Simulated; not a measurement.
Species: Og. Configuration: [Rn] 5f14 6d10 7s2 7p6 (a chosen configuration; the ground configuration is not known).

Method: Dirac Kohn-Sham, PBE, spin-unpolarised, spherical densities, finite nucleus; Fermi nuclear charge, rms radius 6.14 fm (estimated from 0.836 A^(1/3) + 0.57 fm); computed with a radial shooting solver on a logarithmic mesh with Libxc functionals.

Energy parts (eV):
total: -1492336.72
kinetic: 2280796.73
electron-nucleus: -4271390.12
Hartree: 519632.33
exchange-correlation: -21375.67

Orbitals (lengths in bohr, moments of r in powers of bohr; r(90%) holds 90 % of the orbital's charge):
| orbital | occ. | eigenvalue (eV) | r(90%) | small-component weight |
|---|---|---|---|---|
| 1s1/2 | 2 | -221553.1 | 0.0171 | 2.36e-01 |
| 2s1/2 | 2 | -46272.02 | 0.0590 | 5.92e-02 |
| 2p1/2 | 2 | -45389.36 | 0.0489 | 6.05e-02 |
| 2p3/2 | 4 | -30614.74 | 0.0685 | 4.34e-02 |
| 3s1/2 | 2 | -12565.55 | 0.145 | 2.09e-02 |
| 3p1/2 | 2 | -12072.57 | 0.137 | 2.11e-02 |
| 3p3/2 | 4 | -8466.440 | 0.172 | 1.60e-02 |
| 3d3/2 | 4 | -7633.820 | 0.152 | 1.60e-02 |
| 3d5/2 | 6 | -7064.146 | 0.161 | 1.50e-02 |
| 4s1/2 | 2 | -3698.436 | 0.299 | 8.25e-03 |
| 4p1/2 | 2 | -3442.598 | 0.295 | 8.24e-03 |
| 4p3/2 | 4 | -2396.704 | 0.359 | 6.28e-03 |
| 4d3/2 | 4 | -1986.457 | 0.354 | 6.04e-03 |
| 4d5/2 | 6 | -1828.632 | 0.370 | 5.67e-03 |
| 4f5/2 | 6 | -1292.782 | 0.350 | 5.30e-03 |
| 4f7/2 | 8 | -1245.552 | 0.357 | 5.15e-03 |
| 5s1/2 | 2 | -1021.462 | 0.574 | 3.23e-03 |
| 5p1/2 | 2 | -901.5840 | 0.583 | 3.14e-03 |
| 5p3/2 | 4 | -590.3730 | 0.706 | 2.33e-03 |
| 5d3/2 | 4 | -412.6060 | 0.750 | 2.08e-03 |
| 5d5/2 | 6 | -370.4956 | 0.785 | 1.93e-03 |
| 5f5/2 | 6 | -157.1090 | 0.901 | 1.51e-03 |
| 5f7/2 | 8 | -147.3183 | 0.922 | 1.45e-03 |
| 6s1/2 | 2 | -218.1422 | 1.13 | 1.06e-03 |
| 6p1/2 | 2 | -170.9634 | 1.19 | 9.65e-04 |
| 6p3/2 | 4 | -96.5754 | 1.49 | 6.41e-04 |
| 6d3/2 | 4 | -39.1676 | 1.83 | 4.46e-04 |
| 6d5/2 | 6 | -32.2196 | 1.96 | 3.95e-04 |
| 7s1/2 | 2 | -26.9881 | 2.58 | 2.26e-04 |
| 7p1/2 | 2 | -14.6305 | 3.04 | 1.66e-04 |
| 7p3/2 | 4 | -5.4939 | 4.44 | 7.66e-05 |

The highest occupied level is 7p3/2 at -5.494 eV. The density falls to 0.001 e/bohr^3 at r = 4.86 bohr.

Timing: the calculation behind this took 0.28 s (wall time) on one thread (processor not recorded).
